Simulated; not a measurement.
Gas-phase electronic energies from the program, PBE0-D4/def2-TZVP geometries. CCSD(T)/CBS adds triple-zeta CCSD(T) − MP2 to the extrapolated MP2 energy (def2 sets, frozen cores). This one scheme is used for every species. DFT in def2-TZVPP. B3LYP here is the variant with VWN-RPA as its local correlation; programs differ in this. For Ga outer-core shells are correlated without core-valence functions, which leaves a few kJ/mol of doubt a bond. Scalar relativity is left out up to krypton. One conformer a species, not always the lowest.

`[OH][Ga]([F])[CH2][SiH3]` + H₂S → `[OH][Ga]([F])[SH]` + `C[SiH3]`  (ligand exchange at a Ga–C bond)

| level | ΔE (kcal/mol) | difference from CCSD(T)/CBS |
| --- | --- | --- |
| PBE-D4 | -20.1 | -1.4 |
| r2SCAN-D4 | -21.1 | -2.4 |
| PBE0-D4 | -20.5 | -1.8 |
| B3LYP-D4 | -20.3 | -1.6 |
| ωB97X-V | -20.2 | -1.5 |
| ωB97M-V | -19.9 | -1.2 |
| B2PLYP | -20.8 | -2.1 |
| PBE | -20.7 | -2.0 |
| r2SCAN | -21.3 | -2.6 |
| PBE0 | -21.0 | -2.3 |
| B3LYP | -21.3 | -2.6 |
| HF/def2-TZVPP | -23.0 | -4.3 |
| MP2/def2-TZVPP | -19.5 | -0.8 |
| SCS-MP2/def2-TZVPP | -19.7 | -1.0 |
| CCSD/def2-TZVPP | -19.4 | -0.7 |
| CCSD(T)/def2-TZVPP | -19.2 | -0.5 |
| HF/def2-QZVPP | -22.8 | -4.1 |
| MP2/def2-QZVPP | -19.1 | -0.4 |
| SCS-MP2/def2-QZVPP | -19.4 | -0.7 |
| HF/CBS(def2) | -22.8 | -4.1 |
| MP2/CBS(def2) | -19.0 | -0.3 |
| CCSD/CBS(def2) | -18.9 | -0.2 |
| CCSD(T)/CBS | -18.7 | 0 |

Largest T1 diagnostic among the species: 0.014.

In def2-TZVPP, CCSD(T) changes the Hartree–Fock value by +3.8 kcal/mol (the triples alone add +0.2 kcal/mol) and MP2 changes it by +3.6 kcal/mol. The D4 term adds +0.9 kcal/mol with B3LYP and +0.6 kcal/mol with PBE0; it sums over pairs of atoms, weighted by their polarisabilities, and B3LYP, whose exchange is more repulsive, gets the larger term.

CCSD(T)/CBS has its own doubt, a few kJ/mol and more with outer-core shells, so smaller differences from it don't rank the levels.

Wall-clock times of runs on species here (3 to 11 atoms): B97M-V/def2-TZVPP single point (2 runs), 0.55 to 2.5 s each; PBE0-D4/def2-TZVPP single point (4 runs), 0.25 to 6 s each; r2SCAN-D4/def2-TZVPP single point (4 runs), 0.45 to 11 s each; wB97M-V/def2-TZVPP single point (4 runs), 0.7 to 18 s each; PBE0-D4/def2-TZVP vibrational analysis (2 runs), 2.9 to 18 s each; PBE0-D4/def2-TZVP relaxation (4 runs), 0.6 to 94 s each. They ran on 2 to 4 threads of AMD EPYC 7R13 or Arm Neoverse V2 (where recorded). Some hosts were shared with other jobs. The program was a development build.
